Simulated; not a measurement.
Co(tmeda)(acac)2 (C₁₆H₃₀CoN₂O₄) was relaxed with PBE-D4 (def2-SVP) in these states: charge +1 quintet, neutral doublet, neutral quartet. The geometries follow in no particular order.

Single mean-field runs in def2-SVP are fitted with def2-universal-jkfit.

A:

Cartesian coordinates in Å:
```
Co -0.0063 -0.0600 -0.1782
N -0.0873 0.8056 -2.2398
C -1.4378 1.3231 -2.4898
C 0.8974 1.8872 -2.3712
C 0.2417 -0.3371 -3.1074
C -0.4442 -1.6210 -2.6460
N -0.0370 -2.0045 -1.2844
C 1.3058 -2.5961 -1.2513
C -1.0047 -2.9205 -0.6669
H -1.5270 1.7422 -3.5220
H -1.6600 2.1204 -1.7558
H -2.1924 0.5294 -2.3450
H 0.8983 2.3207 -3.4010
H 1.8993 1.4955 -2.1185
H 0.6525 2.6795 -1.6387
H 1.3419 -0.4683 -3.0807
H -0.0304 -0.1318 -4.1730
H -0.2355 -2.4393 -3.3799
H -1.5432 -1.4772 -2.6356
H 1.3388 -3.5595 -1.8168
H 1.5908 -2.7848 -0.1991
H 2.0509 -1.8952 -1.6685
H -1.0610 -3.8919 -1.2161
H -0.6975 -3.1067 0.3796
H -1.9968 -2.4346 -0.6432
O -0.1072 1.7884 0.6639
C -1.0219 2.1520 1.4763
C -0.7120 3.3829 2.3075
C -2.2724 1.5022 1.6418
C -2.7130 0.3837 0.8951
C -4.1008 -0.1732 1.1505
O -2.0365 -0.2143 -0.0125
H -1.5428 3.6808 2.9743
H 0.1934 3.1855 2.9183
H -0.4603 4.2299 1.6366
H -2.9692 1.9237 2.3798
H -4.6839 0.4242 1.8760
H -4.0100 -1.2117 1.5326
H -4.6596 -0.2341 0.1939
O 2.0263 0.1191 -0.2694
C 2.7722 0.1816 0.7693
C 4.1623 0.7452 0.5435
C 2.4034 -0.2397 2.0690
C 1.1581 -0.8260 2.4137
C 0.9271 -1.2874 3.8405
O 0.1859 -1.0123 1.6079
H 4.8022 0.7026 1.4447
H 4.6576 0.1949 -0.2828
H 4.0763 1.8024 0.2149
H 3.1546 -0.1403 2.8649
H 1.8050 -1.1367 4.4963
H 0.6492 -2.3615 3.8429
H 0.0594 -0.7370 4.2599
```

B:

```xyz
53

Co   -0.037    0.009    0.083
N    -1.138   -0.387    1.847
C    -1.359   -1.831    2.039
C    -0.425    0.141    3.025
C    -2.415    0.334    1.642
C    -2.971    0.144    0.232
N    -2.075    0.694   -0.790
C    -2.151    2.150   -0.881
C    -2.286    0.084   -2.102
H    -1.931   -2.018    2.978
H    -0.381   -2.343    2.100
H    -1.906   -2.257    1.181
H    -1.017   -0.026    3.956
H    -0.236    1.218    2.879
H     0.553   -0.368    3.104
H    -2.216    1.408    1.827
H    -3.175    0.009    2.394
H    -3.993    0.598    0.179
H    -3.096   -0.937    0.021
H    -3.149    2.491   -1.258
H    -1.366    2.518   -1.570
H    -1.963    2.612    0.105
H    -3.300    0.314   -2.516
H    -1.518    0.464   -2.803
H    -2.148   -1.009   -2.019
O     1.745   -0.632    0.973
C     2.297   -1.724    0.637
C     3.720   -1.939    1.129
C     1.688   -2.741   -0.154
C     0.397   -2.686   -0.716
C    -0.112   -3.867   -1.519
O    -0.445   -1.718   -0.615
H     4.129   -2.932    0.866
H     4.374   -1.154    0.695
H     3.758   -1.807    2.230
H     2.277   -3.646   -0.356
H     0.603   -4.709   -1.541
H    -0.321   -3.544   -2.560
H    -1.075   -4.222   -1.097
O     0.278    1.737    0.771
C     1.053    2.614    0.234
C     1.241    3.875    1.050
C     1.699    2.477   -1.011
C     1.577    1.340   -1.847
C     2.305    1.298   -3.174
O     0.876    0.304   -1.578
H     1.870    4.624    0.535
H     0.255    4.329    1.280
H     1.711    3.622    2.024
H     2.337    3.304   -1.352
H     2.874    2.223   -3.379
H     1.582    1.127   -3.997
H     3.002    0.435   -3.183
```

C:

```xyz
53

Co   -0.020   -0.013    0.202
N     1.277   -0.219    1.976
C     1.768   -1.611    2.046
C     2.424    0.706    1.905
C     0.388    0.108    3.117
C    -1.001   -0.495    2.938
N    -1.647   -0.015    1.693
C    -2.161    1.362    1.838
C    -2.745   -0.909    1.278
H     2.412   -1.754    2.943
H     2.361   -1.834    1.140
H     0.925   -2.323    2.085
H     3.067    0.612    2.808
H     2.055    1.742    1.814
H     3.021    0.469    1.005
H     0.323    1.212    3.183
H     0.831   -0.243    4.077
H    -1.631   -0.262    3.827
H    -0.936   -1.599    2.876
H    -2.973    1.399    2.599
H    -2.564    1.706    0.868
H    -1.352    2.053    2.134
H    -3.557   -0.922    2.039
H    -3.154   -0.554    0.314
H    -2.352   -1.931    1.133
O     1.543   -0.209   -1.056
C     1.668   -1.060   -2.003
C     2.704   -0.748   -3.050
C     0.900   -2.253   -2.083
C    -0.020   -2.658   -1.093
C    -0.710   -3.993   -1.182
O    -0.317   -1.937   -0.067
H     2.784   -1.534   -3.822
H     2.449    0.218   -3.534
H     3.691   -0.606   -2.565
H     1.088   -2.935   -2.922
H    -0.352   -4.603   -2.030
H    -1.803   -3.832   -1.289
H    -0.562   -4.554   -0.237
O     0.300    1.926    0.242
C     0.203    2.775   -0.723
C     0.878    4.102   -0.502
C    -0.496    2.510   -1.919
C    -1.247    1.325   -2.145
C    -2.049    1.160   -3.410
O    -1.302    0.359   -1.308
H     0.689    4.818   -1.322
H     0.534    4.542    0.456
H     1.972    3.943   -0.406
H    -0.523    3.295   -2.686
H    -1.986    2.038   -4.076
H    -3.111    0.968   -3.154
H    -1.689    0.260   -3.951
```

Question: Judge from the bond lengths which geometry belongs to which state (an estimate).

Answer: A is the neutral quartet (Co1–O40 2.043 Å, Co1–O32 2.043 Å, Co1–N2 2.237 Å); B is the neutral doublet (Co1–O40 1.886 Å, Co1–O32 1.907 Å, Co1–N2 2.116 Å); C is the charge +1 quintet (Co1–O40 1.965 Å, Co1–O32 1.966 Å, Co1–N2 2.207 Å).

Cost: 3 timed runs behind this (PBE-D4/def2-SVP relaxation; inputs of 53 atoms) took 46 s to 3.5 min of wall time each, on one NVIDIA H100 GPU, with 2 threads of AMD EPYC 7R13. Launch command: `dft run in.yaml --threads 2 --pin off --events-out ev --progress --plain --max-ram 32768MiB --backend cuda --devices 0, --max-vram 18GiB`. The hosts and some GPUs were shared, so the times are rough. The program was a development build.
